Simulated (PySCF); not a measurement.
PySCF input for B(H)2(OH)(MeCN) (C2H6BNO), SMILES BO.CC#N (of its parts, which are bonded in the computed structure), neutral, multiplicity 1, PBE/pcSseg-1. The structure is a stationary point at B3LYP-D3(BJ)/def2-SVP. The structure was generated by enumeration; whether it is a known compound was not checked.

```python
import numpy as np
from pyscf import gto, scf, dft
from pyscf.prop.nmr import rks as nmr

mol = gto.M(
    atom='''
    B     1.23510786   -0.47150060   -1.11577831
    H     1.48884567   -1.64862788   -0.87114261
    H     2.14028178    0.30946531   -0.85611348
    O     0.53626452   -0.16658608   -2.30511871
    H     0.07264979   -0.93751010   -2.64674388
    C    -1.33568878    0.58650518    2.18630430
    C    -0.48050794    0.19256666    1.07775409
    N     0.20019850   -0.11111387    0.19944761
    H    -1.58305898   -0.28921073    2.80493656
    H    -2.26712190    1.02594264    1.79871812
    H    -0.82146086    1.33349827    2.80970306
    ''',
    basis='pcSseg-1',
    charge=0,
    spin=0,
    max_memory=1600,
    verbose=3,
)
mf = dft.RKS(mol, xc='pbe')
mf.grids.level = 3
mf.conv_tol = 1e-10
mf.max_cycle = 100
mf.kernel()
n = nmr.NMR(mf)
n.verbose = 2
n.max_cycle_cphf = 60
sigma = n.kernel()
print('atom   isotropic/ppm   span/ppm')
for i, s in enumerate(sigma):
    w = np.linalg.eigvalsh((s + s.T) / 2)
    print(f'{mol.atom_symbol(i):2s}{i + 1:3d} {w.mean():14.3f} {w[2] - w[0]:11.3f}')
```

Program output:

```
converged SCF energy = -234.342497788959
atom   isotropic/ppm   span/ppm
B   1         99.517      35.657
H   2         27.511       4.979
H   3         27.489       4.858
O   4        283.617      80.831
H   5         30.549      17.008
C   6        177.938      26.282
C   7         65.910     271.688
N   8          6.351     477.432
H   9         29.103      11.083
H  10         28.999      10.702
H  11         29.027      11.009
```

The run converged.

Cost: roughly 14 core-seconds.
